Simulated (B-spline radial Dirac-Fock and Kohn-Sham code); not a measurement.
## Ionisation of each subshell: Es⁸²⁺

System: the Es⁸²⁺ ion, configuration [Ne] 3s2 3p5; nuclear rms radius 5.8505 fm (A = 252).

Model: Dirac-Fock energy differences between relaxed states, corrected for Breit and QED terms. Program: an atomic code on a B-spline grid. Correlation and solid-state effects are left out. Energies are counted from the vacuum level. Subshells whose hole state is unreliable or did not converge are left out.

All terms are in eV, carry their sign (relaxation lowers the binding energy) and add up to the binding energy; ⟨r⟩ is the mean radius of the orbital in the initial state.

```
subshell  −ε (Koopmans)  relaxation    Gaunt  retardation      QED  binding energy  ⟨r⟩ (bohr)
       K       147257.2      -42.78  -686.18        65.98  -334.58        146259.6       0.012
      L1        34515.0       -9.04   -85.73         6.56   -59.50         34367.3       0.050
      L2        33666.8      -12.73  -138.58         9.92    -7.49         33518.0       0.040
      M1        13619.9       -1.09   -21.81         2.31   -15.79         13583.5       0.124
    M2,3        12277.3       -1.13   -25.59         5.03    -2.96         12252.7       0.132
```

For the deepest level, K (1s), the Breit terms make up -0.424 % of the binding energy, QED -0.229 % and orbital relaxation -0.029 %.

Going to the tabulated ground configuration of the next ion removes an electron from M2,3 (3p), computed at 12252.7 eV. NIST lists 11740 ± 170 eV as the ionisation energy of this species (theoretical), -512.69 eV from the computed value. Where a p, d or f shell is open in either ion the computed value averages over both j values and all terms, while the table refers to the lowest levels; that difference holds spin-orbit splitting (largest in heavy or highly charged ions), term energies where several electrons share open shells, and correlation, and it can reach 10 % or more.
